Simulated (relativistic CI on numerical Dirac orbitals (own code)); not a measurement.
# Rn66+: computed level list

These numbers are calculated, not measured: Dirac-Coulomb-Breit CI, KLI orbitals optimised for each configuration, a model potential for QED, unscaled Slater integrals (own radial code, finite nucleus).

CI space (outside the closed core [Ne]): 3s2 3p6 3d2, 3s2 3p5 3d3, 3s 3p6 3d3, 3s2 3p6 3d 4s, 3s2 3p6 3d 4p, 3s2 3p6 3d 4d, 3s2 3p5 3d2 4s, 3s2 3p6 3d 4f, 3s2 3p5 3d2 4p, 3s2 3p5 3d2 4d, 3s 3p6 3d2 4s, 3s2 3p6 4s2, 3p6 3d3 4p, 3s2 3p6 4s 4p, 3s 3p6 3d2 4p, 3s2 3p6 3d 5s, 3s2 3p6 3d 5d, 3s2 3p6 3d 5g, 3p6 3d4, 3p5 3d5, 3p5 3d4 4s, 3p6 3d3 4s, 3p5 3d3 4s2, 3s2 3p6 4s 4d, 3s2 3p5 4s2 4d, 3s2 3p6 4p2, 3s2 3p5 4s 4p2, 3s 3p6 3d 4s2, 3s 3p6 4s2 4p, 3s 3p6 4s2 4d. Double excitations out of closed p, d and f shells are left out; levels of such configurations are missing from the list, as are those of other unlisted configurations, and high levels can miss mixing partners. These lack a partner that the ground configuration has and come out too high: 3s2 3p5 3d2 4p, 3s2 3p5 3d2 4d.

The lowest level is 3s2 3p6 3d2 3F_2, with 71 % of that term; Hund's rules for 3s2 3p6 3d2 give 3F with J = 2, in agreement.

| No. | Configuration | Term | J | E (Ry) | % | Next component (%) | jj configuration (%) |
| --- | --- | --- | --- | --- | --- | --- | --- |
| 1 | 3s2 3p6 3d2 | 3F | 2 | 0.0000 | 71 | 25 1D | 3d3/2^2 (100) |
| 2 | 3s2 3p6 3d2 | 3P | 0 | 2.2203 | 66 | 34 1S | 3d3/2^2 (100) |
| 3 | 3s2 3p6 3d2 | 3F | 3 | 10.9374 | 100 |  | 3d3/2 3d5/2 (100) |
| 4 | 3s2 3p6 3d2 | 3P | 2 | 11.8859 | 50 | 27 1D | 3d3/2 3d5/2 (100) |
| 5 | 3s2 3p6 3d2 | 1G | 4 | 12.1885 | 74 | 26 3F | 3d3/2 3d5/2 (100) |
| 6 | 3s2 3p6 3d2 | 3P | 1 | 12.3731 | 100 |  | 3d3/2 3d5/2 (100) |
| 7 | 3s2 3p6 3d2 | 3F | 4 | 22.5947 | 74 | 26 1G | 3d5/2^2 (100) |
| 8 | 3s2 3p6 3d2 | 1D | 2 | 23.4087 | 47 | 46 3P | 3d5/2^2 (100) |
| 9 | 3s2 3p5 3d3 | 3D° | 2 | 24.5498 | 28 | 17 5F° | 3p3/2^3 3d3/2^3 (99) |
| 10 | 3s2 3p5 3d3 | 5D° | 1 | 25.1185 | 25 | 23 3P° | 3p3/2^3 3d3/2^3 (97) |
| 11 | 3s2 3p5 3d3 | 3P° | 0 | 25.4014 | 49 | 44 5D° | 3p3/2^3 3d3/2^3 (99) |
| 12 | 3s2 3p5 3d3 | 3F° | 3 | 25.4680 | 25 | 19 3G° | 3p3/2^3 3d3/2^3 (99) |
| 13 | 3s2 3p6 3d2 | 1S | 0 | 25.6343 | 66 | 34 3P | 3d5/2^2 (100) |
| 14 | 3s2 3p5 3d3 | 5F° | 3 | 34.6241 | 38 | 22 3D° | 3p3/2^3 3d3/2^2 3d5/2 (99) |
| 15 | 3s2 3p5 3d3 | 5G° | 4 | 35.1356 | 34 | 22 3F° | 3p3/2^3 3d3/2^2 3d5/2 (99) |
| 16 | 3s2 3p5 3d3 | 5S° | 2 | 35.2880 | 25 | 23 3P° | 3p3/2^3 3d3/2^2 3d5/2 (99) |
| 17 | 3s2 3p5 3d3 | 5D° | 2 | 35.6071 | 41 | 29 3F° | 3p3/2^3 3d3/2^2 3d5/2 (97) |
| 18 | 3s2 3p5 3d3 | 5D° | 1 | 35.7292 | 40 | 34 3D° | 3p3/2^3 3d3/2^2 3d5/2 (99) |
| 19 | 3s2 3p5 3d3 | 3H° | 6 | 35.8353 | 42 | 26 3I° | 3p3/2^3 3d3/2^2 3d5/2 (100) |
| 20 | 3s2 3p5 3d3 | 3G° | 5 | 35.8526 | 33 | 33 3H° | 3p3/2^3 3d3/2^2 3d5/2 (99) |
| 21 | 3s2 3p5 3d3 | 3G° | 3 | 35.9661 | 43 | 20 3F° | 3p3/2^3 3d3/2^2 3d5/2 (99) |
| 22 | 3s2 3p5 3d3 | 5D° | 0 | 35.9713 | 40 | 39 3P° | 3p3/2^3 3d3/2^2 3d5/2 (98) |
| 23 | 3s2 3p5 3d3 | 3F° | 4 | 36.0279 | 28 | 23 3H° | 3p3/2^3 3d3/2^2 3d5/2 (99) |
| 24 | 3s2 3p5 3d3 | 3G° | 4 | 36.5855 | 36 | 22 3F° | 3p3/2^3 3d3/2^2 3d5/2 (99) |
| 25 | 3s2 3p5 3d3 | 3D° | 2 | 36.7683 | 33 | 23 1D° | 3p3/2^3 3d3/2^2 3d5/2 (99) |
| 26 | 3s2 3p5 3d3 | 3S° | 1 | 36.8530 | 32 | 25 3P° | 3p3/2^3 3d3/2^2 3d5/2 (99) |
| 27 | 3s2 3p5 3d3 | 3G° | 3 | 36.8894 | 26 | 24 3F° | 3p3/2^3 3d3/2^2 3d5/2 (98) |
| 28 | 3s2 3p5 3d3 | 1H° | 5 | 37.2876 | 32 | 31 3G° | 3p3/2^3 3d3/2^2 3d5/2 (99) |
| 29 | 3s2 3p5 3d3 | 3F° | 4 | 38.4895 | 43 | 22 5D° | 3p3/2^3 3d3/2^2 3d5/2 (98) |
| 30 | 3s2 3p5 3d3 | 3P° | 2 | 38.8570 | 29 | 22 3D° | 3p3/2^3 3d3/2^2 3d5/2 (98) |

Energies count from the lowest computed level; ° marks odd parity. Filled j subshells are mostly left out of the jj labels.

The mean weight of the leading LS term, summed over parents, in these 30 levels is 46 %, and that of the leading jj configuration (from the same eigenvectors) 99 %, so jj coupling describes them better and the LS labels are nominal.

At this charge energies of transitions that change n are usually good to better than 1 %, and those within a shell (Δn = 0) to a few per cent.

LS names give the leading component of a level, which can be under half, so a name can repeat, a term be missing and a line seem to break the LS rules.

Timing: the run behind this took 2.9 s on one thread of AMD EPYC 7B13 (Zen 3). The host was shared, so the time is rough.
